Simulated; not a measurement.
Isoelectronic series with 4 electrons, all held in the configuration [He] 2s2, which need not be the ground one along the series. Method: scalar-relativistic Kohn-Sham, PBE, spin-polarised, spherical densities, finite nucleus; Fermi nuclear charge, rms radius of each element as measured or else 0.836 A^(1/3) + 0.57 fm; computed with a radial shooting solver on a logarithmic mesh with Libxc functionals. Total energies (hartree) and orbital eigenvalues (hartree):

ion     E (hartree)         2s         1s
Be        -14.63287   -0.20615   -3.90326
Mg8+     -162.29726  -11.37905  -57.80063
Ca16+    -471.93346  -38.76624  -176.4329
Ni24+    -946.99458  -82.72956  -361.0407
Kr32+   -1592.96701  -143.8905  -613.6643
Ru40+   -2417.67398  -223.1484  -937.2257
Te48+   -3431.75713  -321.7380  -1335.704
Nd56+    -4649.4135  -441.3196  -1814.407
Er64+    -6089.3857  -584.1067  -2380.326
Os72+    -7776.8170  -753.0837  -3042.829
Po80+    -9745.4980  -952.3096  -3814.454
U88+    -12041.3205  -1187.388  -4712.126
Fm96+   -14731.4841  -1466.519  -5760.600
Hs104+  -17910.7312  -1801.597  -6994.387
Lv112+  -21720.1394  -2210.635  -8464.454

Cost: 15 timed runs behind this took 0.04 to 0.06 s of wall time each (median 0.06 s), on one thread (processor not recorded).
